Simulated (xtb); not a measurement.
CHCl2, charge +1, singlet, at a GFN2-xTB geometry (a state made from the parent by changing its charge); GFN1-xTB with GBSA(toluene) in xtb.

Input for xtb:
```
$ xtb mol.xyz --gfn 1 --chrg 1 --gbsa toluene --json

# file mol.xyz
4

Cl    -1.43456791    -0.16093157     0.09373424
C     -0.00371630     0.60436866    -0.03275166
Cl     1.43649532    -0.15251592    -0.07674804
H     -0.01046814     1.70239539    -0.09225541
```

Output, abridged:

```
   ID    Z sym.   atoms
    1   17 Cl     1, 3
    2    6 C      2
    3    1 H      4

           -------------------------------------------------
          |                Calculation Setup                |
           -------------------------------------------------

           -------------------------------------------------
          |                 G F N 1 - x T B                 |
           -------------------------------------------------

      * Solvation model:               GBSA
        Solvent                        toluene
        Parameter file                 internal GFN1-xTB/GBSA
        Dielectric constant                7.0000E+00
        Reference state                gsolv [1 M gas/solution]
        Free energy shift                  4.2288E-03 Eh       2.6536E+00 kcal/mol
        Temperature                        2.9815E+02 K
        Density                            8.6700E-01 kg/L
        Solvent mass                       9.2140E+01 g/mol
        Interaction kernel             Still
        Born radius scaling (c1)           1.5977E+00
        Born radii integrator          GBOBC
        Born offset                        5.3290E-02 a0       1.0070E-01 AA
        H-bond correction              false
        Ion screening                  false
        Surface tension                    1.0000E-05 Eh       1.5569E+01 dyn/cm
        Grid points                               230 per atom

          ...................................................
          :                      SETUP                      :
          :.................................................:
          :  # basis functions                  26          :
          :  # atomic orbitals                  24          :
          :  # shells                           10          :
          :  # electrons                        18          :
          :  # halogen bonds                     0          :
          :  max. iterations                   250          :
          :  Hamiltonian                  GFN1-xTB          :
          :  restarted?                      false          :
          :  GBSA solvation                   true          :
          :  PC potential                    false          :
          :  electronic temp.          300.0000000     K    :
          :  accuracy                    1.0000000          :
          :  -> integral cutoff          0.2500000E+02      :
          :  -> integral neglect         0.1000000E-07      :
[...]
         :: total energy             -10.689841378990 Eh    ::
[...]
        11                         -0.3052236              -8.3056
        12                         -0.2643669              -7.1938
        13                         -0.1842686              -5.0142
        14                         -0.1798752              -4.8947
        15                         -0.1781315              -4.8472
        16                         -0.1776901              -4.8352
        17                         -0.1757411              -4.7822
        18                         -0.1743931              -4.7455
        19                         -0.1702206              -4.6319
        20                         -0.1669647              -4.5433
       ...                                ...                  ...
        24                          0.2927209               7.9653
      -------------------------------------------------------------
                  HL-Gap            0.1023393 Eh            2.7848 eV
             Fermi-level           -0.4930277 Eh          -13.4160 eV

  Mulliken/CM5 charges         n(s)   n(p)   n(d)
     1Cl    0.31238  0.30876   1.927  4.768 -0.007
     2C     0.24376  0.19657   1.127  2.629  0.000
     3Cl    0.31238  0.30876   1.927  4.768 -0.007
     4H     0.13148  0.18591   0.869  0.000  0.000

Wiberg/Mayer (AO) data.
largest (>0.10) Wiberg bond orders for each atom

 ---------------------------------------------------------------------------
     #   Z sym  total        # sym  WBO       # sym  WBO       # sym  WBO
 ---------------------------------------------------------------------------
     1  17 Cl   1.689 --     2 C    1.463     3 Cl   0.208
     2   6 C    3.883 --     1 Cl   1.463     3 Cl   1.463     4 H    0.956
     3  17 Cl   1.689 --     2 C    1.463     1 Cl   0.208
     4   1 H    0.992 --     2 C    0.956
 ---------------------------------------------------------------------------

Topologies differ in total number of bonds
Writing topology from bond orders to xtbtopo.mol

 dipole moment from electron density (au)
     X       Y       Z
  -0.0035   0.5615  -0.0304  total (Debye):    1.429

           -------------------------------------------------
          | TOTAL ENERGY              -10.689841378990 Eh   |
          | GRADIENT NORM               0.008440749921 Eh/α |
          | HOMO-LUMO GAP               2.784792967042 eV   |
           -------------------------------------------------

normal termination of xtb
```
